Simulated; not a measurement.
Calculated with an electronic-structure code (gas phase, PBE0-D4/def2-TZVP geometries, no zero-point term in ΔE). CCSD(T)/CBS adds triple-zeta CCSD(T) − MP2 to the extrapolated MP2 energy (def2 sets, frozen cores). DFT in def2-TZVPP. For Ga outer-core shells are correlated without core-valence functions, which leaves a few kJ/mol of doubt a bond. Scalar relativity is left out up to krypton. One conformer a species, not always the lowest.

Consider the redistribution: `C[Si](F)(F)C=O` + `[F][GaH][F]` → `C[Si](F)(F)F` + `O=[CH][GaH][F]`.

`C[Si](F)(F)C=O`:

Z-matrix (Å, degrees):
```
C
Si 1 1.833
H 1 1.092 2 110.3
H 1 1.092 2 110.6 3 120.4
H 1 1.092 2 110.3 3 -119.3
F 2 1.591 1 111.4 3 -179.7
F 2 1.591 1 111.4 3 -61.1
C 2 1.914 1 112.9 3 59.6
O 8 1.208 2 119.9 1 0.2
H 8 1.115 2 120.6 1 -179.9
```

`[F][GaH][F]`:

Z-matrix (Å, degrees):
```
Ga
F 1 1.740
F 1 1.740 2 111.9
H 1 1.536 2 124.0 3 180.0
```

`C[Si](F)(F)F`:

```xyz
8

C    -0.948    0.271   -0.091
Si    0.802   -0.229    0.077
F     1.219   -0.402    1.590
F     1.089   -1.605   -0.643
F     1.779    0.838   -0.554
H    -1.605   -0.481    0.350
H    -1.124    1.222    0.415
H    -1.213    0.386   -1.144
```

`O=[CH][GaH][F]`:

Cartesian coordinates in Å:
```
O -0.701 0.466 -1.854
C -0.839 0.213 -0.688
Ga 0.776 -0.162 0.483
F 0.330 -0.510 2.151
H -1.861 0.183 -0.243
H 2.296 -0.191 0.151
```

```csv
level,ΔE (eV)
PBE-D4,-0.67
ωB97X-V,-0.65
MP2/def2-TZVPP,-0.68
CCSD(T)/def2-TZVPP,-0.70
```

Q: What does CCSD(T)/CBS give? (Best estimate.)

A: the program gave: -0.73 eV. The listed levels differ from it by 0.06, 0.08, 0.05, 0.03 eV.

Largest T1 diagnostic among the species: 0.016.

CCSD(T)/CBS has its own doubt, a few kJ/mol and more with outer-core shells, so smaller differences from it don't rank the levels.

Wall times of runs on species here (4 to 10 atoms): PBE-D4/def2-TZVPP single point (4 runs), 0.65 to 2.7 s each; PBE0-D4/def2-TZVPP single point (4 runs), 0.65 to 3.2 s each; wB97X-V/def2-TZVPP single point (4 runs), 1.8 to 8.5 s each; PBE0-D4/def2-TZVP relaxation (4 runs), 4.8 to 85 s each; CCSD(T)/def2-TZVPP single point (4 runs), 3.2 s to 4.1 min each; PBE0-D4/def2-TZVP vibrational analysis (3 runs), 9 to 84 s each. They ran on 2 to 4 threads of Arm Neoverse V1 or Arm Neoverse V2 (where recorded). Some hosts were shared, and the program was a development build.
